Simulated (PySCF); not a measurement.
Input for PySCF:
```python
from pyscf import gto, scf, dft

mol = gto.Mole()
mol.atom = '''
    O    -0.00000000   -0.00000000   -0.97801093
    S     0.00000000    0.00000000    0.48900547
'''
mol.basis = 'def2-tzvp'
mol.spin = 2
mol.verbose = 4
mol.build()

mf = dft.UKS(mol)
mf.xc = 'camb3lyp'
mf.grids.atom_grid = (99, 590)
mf.grids.prune = None
mf.kernel()
```

### Question
Estimate the <S^2> that CAMB3LYP/def2-TZVP (PySCF) returns for this input.

### Answer
2.011

### Question
Predict the HOMO energy from CAMB3LYP/def2-TZVP.

### Answer
-8.90 eV

These values belong to the state on which the SCF converged, which isn't shown to be the lowest.
